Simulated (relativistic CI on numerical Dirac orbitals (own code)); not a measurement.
One change at a time: Rg LXXIII

Base calculation: Dirac-Coulomb-Breit CI, orbitals from a KLI potential per configuration, model QED (radiative potential, 1s self-energy scaled to tabulated hydrogen-like ionisation energies up to Z = 110 and extrapolated), unscaled Slater integrals.

CI space (outside the closed core [Ar] 3d10): 4s²4p⁶4d³, 4s²4p⁶4d²4f, 4s²4p⁵4d⁴, 4s4p⁶4d⁴, 4s4p⁶4d³4f, 4s²4p⁶4d4f5s, 4s²4p⁶4d²5s, 4s²4p⁶4d²5p, 4s²4p⁶4d²5d, 4s²4p⁵4d³5s, 4s²4p⁶4d4f², 4s²4p⁶4f³, 4s4p⁶4d4f³, 4s²4p⁶4f²5s, 4s²4p⁶4f²5p, 4s²4p⁶4d5s², 4s²4p⁶4f5s², 4s4p⁶4d4f5s², 4s²4p⁶5s²5p. Double excitations out of closed p, d and f shells are left out; levels of such configurations are missing from the list, as are those of other unlisted configurations, and high levels can miss mixing partners. These lack a partner that the ground configuration has and come out too high: 4s²4p⁶4d²5d, 4s²4p⁵4d³5s.

The lowest level and the first level of each name with at least 55 % of one term (blank where a level has no safe partner in the second run):

```json
{"Level": "4s²4p⁶4d³ ²D3/2", "Base (eV)": "0.000", "Shift (eV)": "0.000"}
{"Level": "4s²4p⁶4d³ ⁴F5/2", "Base (eV)": "146.634", "Shift (eV)": "+0.627"}
{"Level": "4s²4p⁶4d³ ⁴F7/2", "Base (eV)": "299.261", "Shift (eV)": "+0.654"}
{"Level": "4s²4p⁶4d³ ²H11/2", "Base (eV)": "310.176", "Shift (eV)": "-0.515"}
{"Level": "4s²4p⁶4d³ ²F7/2", "Base (eV)": "315.763", "Shift (eV)": "-0.986"}
{"Level": "4s²4p⁶4d²4f ⁴I°9/2", "Base (eV)": "499.192", "Shift (eV)": "+1.626"}
{"Level": "4s²4p⁵4d⁴ ²K°15/2", "Base (eV)": "611.416", "Shift (eV)": "+1.592"}
```

At this charge energies of transitions that change n are usually good to better than 1 %, and those within a shell (Δn = 0) to a few per cent.

Task: One thing was changed in a second run, which moved the levels as shown. Which?
A. one mean potential for all configurations
B. valence Slater integrals scaled by 0.9
C. Breit term removed
D. QED terms removed
E. configuration mixing switched off

Result: B. Valence Slater integrals scaled by 0.9. Scaling acts on the splittings between terms and on the mixing, and leaves the fine structure of pure LS terms nearly alone; in jj coupling it moves the levels of one term differently.

LS names give the leading component of a level, which can be under half, so a name can repeat, a term be missing and a line seem to break the LS rules.

Timing: two timed runs behind this took 1.2 s of wall time each, on one thread of Intel Xeon 6975P-C (Granite Rapids). The hosts were shared with other jobs, which can slow a run.
